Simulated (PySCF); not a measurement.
# How methods differ on the ionisation energy of At

At [Xe] 4f14 5d10 6s2 6p5 (2P) → At⁺ [Xe] 4f14 5d10 6s2 6p4 (3P), as a difference of total energies. Calculation: PySCF 2.14, in aug-cc-pVQZ-PP with ECP60MDF (7s7p5d3f2g, 92 functions); a scalar-relativistic core potential. Correlated levels: valence: 5s2 5p6 5d10 frozen. The calculations carry no spin-orbit coupling.

```csv
method,ionisation energy (eV),difference from reference (eV)
UHF,8.973,-0.345
MP2 (valence),9.790,+0.472
SCS-MP2 (valence),9.812,+0.494
CCSD (valence),9.830,+0.512
CCSD(T) (valence),9.878,+0.560
```

Reference: 9.318 eV (measured; NIST Atomic Spectra Database, ionization energies).

Spin-orbit coupling is strong in these open shells (close to jj coupling). The scalar numbers leave it out and a first-order estimate fails, so it can dominate the gap to the real levels.

Errors of the correlated levels include the incompleteness of this basis and the frozen core.
